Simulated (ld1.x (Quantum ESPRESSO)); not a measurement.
Scattering properties, ultrasoft potential for Zr (Z = 40)

* Element: Zr
* Generator: ld1.x (Quantum ESPRESSO) 7.5
* Type: ultrasoft
* Functional: PW91
* Relativity: non-relativistic
* Frozen core: [Kr]
* Valence charge: 4
* Reference configuration: 4d2 5s0 5p0 (charge +2)
* Partial waves: 5s (bound, empty): rcut 2.35, rcutus 3.10 bohr; 5s channel at -0.75 Ry: rcut 2.35, rcutus 3.10 bohr; 5p (bound, empty): rcut 3.00, rcutus 4.00 bohr; 5p channel at 0.55 Ry: rcut 3.00, rcutus 4.00 bohr; 4d (bound): rcut 1.35, rcutus 1.75 bohr; 4d channel at -0.5 Ry: rcut 1.35, rcutus 1.75 bohr
* Local potential: all-electron potential smoothed inside 3.65 bohr (lloc = -1)
* Core correction: none
* Augmentation charge: built from norm-conserving waves at rcut, not smoothed further

The phase is arctan(r·u′/u) with u = r·R(r), unwrapped; energies in Ry, scanned from -3 to 5 Ry. A pole is an energy at which the radial function vanishes at the test radius. The pseudo phase is shifted by a multiple of π to meet the all-electron one at the reference energy, and phase errors are pseudo minus all-electron; the curves can meet again beyond the range given. Levels narrower than the energy grid can be missing from the lists of poles.

| channel | radius (bohr) | reference energy (Ry) | poles, all-electron | poles, pseudo | unbroken range about the reference energy with phases within 0.05 rad | phase error 1 Ry above the reference energy (rad) |
| --- | --- | --- | --- | --- | --- | --- |
| s | 4.34 | -1.16 | -0.82, 2.11 | -0.82, 1.95, 4.58 | below 2.6 | -0.000 |
| p | 4.34 | -0.86 | -0.30, 2.73 | -1.89, -0.31, 2.87 | -1.8 to 1.0 | -0.002 |
| d | 4.34 | -1.30 | -1.25, 0.78, 3.99 | -1.25, 0.80, 4.58 | below 1.7 | +0.001 |

The ghost test of this file was not conclusive. Its overlap operator is not positive definite in a basis up to 400 Ry (lowest eigenvalue p -19.35), so the file is unfit for use: the generalised eigenproblem breaks down once the basis is large enough, and its test numbers describe a broken file.

Phases in the p channel:

```csv
E (Ry),all-electron,pseudo
-3.00,1.406,4.548
-2.76,1.394,4.536
-2.52,1.379,4.523
-2.28,1.360,4.506
-2.04,1.334,4.489
-1.80,1.296,1.274
-1.56,1.231,1.223
-1.32,1.094,1.089
-1.08,0.622,0.617
-0.84,-0.894,-0.894
-0.60,-1.397,-1.398
-0.36,-1.548,-1.550
-0.12,-1.633,-1.634
0.12,-1.702,-1.704
0.36,-1.783,-1.785
0.60,-1.915,-1.915
0.84,-2.249,-2.239
1.08,-3.417,-3.359
1.32,-4.242,-4.217
1.56,-4.469,-4.455
1.80,-4.566,-4.556
2.04,-4.623,-4.613
2.28,-4.661,-4.652
2.52,-4.690,-4.680
2.76,-4.715,-4.703
3.00,-4.738,-4.723
3.24,-4.761,-4.742
3.48,-4.787,-4.761
3.72,-4.817,-4.780
3.96,-4.860,-4.801
4.20,-4.929,-4.827
4.44,-5.074,-4.859
4.68,-5.571,-4.905
4.92,-7.021,-4.977
```

The calculation behind this needed 4.3 s (wall time) on one thread (processor not recorded).
